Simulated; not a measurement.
Results at the PBE0-D4/def2-TZVP geometry: size of the dipole moment (B3LYP/def2-TZVPP) 1.24 D; HOMO energy (PBE0/def2-TZVPP) -7.97 eV; HOMO energy (B3LYP/def2-TZVPP) -7.76 eV.

Which molecule gave them?
A. `B[CH]([SiH3])[ZnH]`
B. `C[SiH2][BH][ZnH]`
C. `Cl[SiH2][SiH]1CO1`
D. `C=C(Cl)OCC`

A. The others give `C[SiH2][BH][ZnH]`: 0.48, -6.86, -6.69; `Cl[SiH2][SiH]1CO1`: 0.60, -7.71, -7.48; `C=C(Cl)OCC`: 1.60, -7.03, -6.81.

B3LYP here is the variant with VWN-RPA as its local correlation; programs differ in this.

Wall times of runs on species here: PBE0-D4/def2-TZVP relaxation (4 runs), 33 to 51 s each. They ran on 2 to 4 threads of various AMD EPYC and Arm Neoverse processors, plus one NVIDIA H100 GPU for one of the runs. Shared hosts and GPUs; development build.
